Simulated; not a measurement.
Mulliken charges of C3H5AlO, SMILES `O=[C]1C[CH2][AlH]1` from r2SCAN/def2-TZVPP (PBE0-D4/def2-TZVP geometry).

```
atom   x (Å)   y (Å)   z (Å)  charge (e)
  O1   1.366  -1.683  -1.367      -0.276
  C2   0.724  -0.796  -0.888      -0.032
  C3   0.295  -0.682   0.602       0.127
  C4  -0.570   0.591   0.697      -0.383
 Al5  -0.269   0.966  -1.217       0.475
  H6  -0.228  -1.601   0.886       0.047
  H7   1.207  -0.631   1.207       0.047
  H8  -1.607   0.385   0.973       0.065
  H9  -0.192   1.324   1.411       0.066
 H10  -0.643   2.076  -2.301      -0.136
```

Problem. By hand: the dipole of these point charges (1 e Å = 4.8032 D).

Solution. Σ q r = (-0.256, 0.361, 0.205) e Å, of length 0.488 e Å = 2.34 D.

Problem. How does the dipole of the full density compare? (Best estimate.)

Solution. The program gave: (-0.285, 0.372, 0.264) e Å, 2.58 D; the point charges give 0.91 times that, at 5° from its direction.

Point charges leave out the atoms' own dipoles, such as those of lone pairs, and Mulliken's split depends on the basis, so the close match here is no proof of good charges.

Wall times of runs on this molecule (10 atoms): PBE0-D4/def2-TZVPP single point, 4.9 s; PBE0-D4/def2-TZVP relaxation, 41 s; PBE0-D4/def2-TZVP vibrational analysis, 4 min. They ran on 2 threads of Intel Xeon Platinum 8259CL. The hosts were shared, so the times are rough. The program was a development build.
